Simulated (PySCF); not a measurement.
Here is a job for PySCF.
```python
from pyscf import gto, scf, dft

mol = gto.M(
    atom='''
C    -0.79934073    2.70015023   -0.40966888
C    -0.41640179    1.40659339   -0.21340944
C    -1.39458688    0.38299316    0.02756603
C    -1.01167587   -0.92325683    0.22600443
C    -1.99528289   -2.01170796    0.47846546
C     0.36250764   -1.22454049    0.18578823
C     1.36247301   -0.26172591   -0.04621793
C     2.79150871   -0.67792023   -0.07039299
C     0.97256782    1.04257523   -0.24385437
H    -1.83930093    2.99061929   -0.38994724
H    -0.07674694    3.48173590   -0.59204349
H    -2.43787190    0.66048195    0.04973633
H    -1.90960154   -2.78164773   -0.28684968
H    -3.01330568   -1.63493882    0.48191826
H    -1.79426237   -2.48581031    1.43798280
H     0.66664538   -2.25190914    0.34166140
H     2.95255257   -1.42686105   -0.84434928
H     3.44830619    0.16551947   -0.25897682
H     3.06789174   -1.13102363    0.88048321
H     1.70507933    1.81487052   -0.42529872
''',
    basis='def2-svp',
    charge=1,
    verbose=5,
)

mf = dft.RKS(mol)
mf.xc = 'camb3lyp'
mf = mf.density_fit(auxbasis='def2-universal-jkfit')
mf.kernel()
```

**Question.** Give the Mulliken (on the basis functions themselves) charges in atom order at the level DF-CAMB3LYP/def2-SVP run with PySCF.

**Answer.** C1 0.13, C2 0.00, C3 0.05, C4 -0.06, C5 0.09, C6 0.06, C7 -0.06, C8 0.09, C9 0.05, H10 0.11, H11 0.11, H12 0.03, H13 0.07, H14 0.04, H15 0.07, H16 0.04, H17 0.07, H18 0.04, H19 0.07, H20 0.03

**Question.** What is the computed HOMO energy (DF-CAMB3LYP/def2-SVP)?

**Answer.** -13.21 eV

**Question.** Give the HOMO-LUMO gap at the level DF-CAMB3LYP/def2-SVP.

**Answer.** 5.70 eV

**Question.** Give the total energy at the level DF-CAMB3LYP/def2-SVP.

**Answer.** -348.825324 Ha

**Question.** What number of basis functions does DF-CAMB3LYP/def2-SVP give?

**Answer.** 181
